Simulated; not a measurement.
All-electron atom: Ge31+ in 1s1. All-electron calculation, scalar-relativistic Kohn-Sham, exchange-only LDA, spin-polarised, spherical densities, point nucleus; open shells are filled with parallel spins first. Program: a radial shooting solver on a logarithmic mesh with Libxc functionals.

Radial electron density D(r) = 4 pi r^2 rho(r):

r (bohr),D(r) (e/bohr)
0.002481,0.7996
0.002865,1.032
0.003336,1.346
0.003883,1.747
0.004521,2.254
0.005263,2.888
0.006127,3.673
0.007132,4.628
0.008237,5.706
0.009589,7.032
0.01116,8.545
0.013,10.21
0.01513,11.97
0.01761,13.73
0.0205,15.33
0.02368,16.56
0.02757,17.35
0.03209,17.46
0.03736,16.75
0.04349,15.21
0.05063,12.96
0.05895,10.24
0.06808,7.564
0.07925,4.981
0.09226,2.918
0.1074,1.492
0.125,0.6515
0.1456,0.2366
0.1695,0.06933

D(r) has 1 maximum, at r = 0.0303 bohr.

The calculation behind this took 0.02 s (wall time) on one thread (processor not recorded).
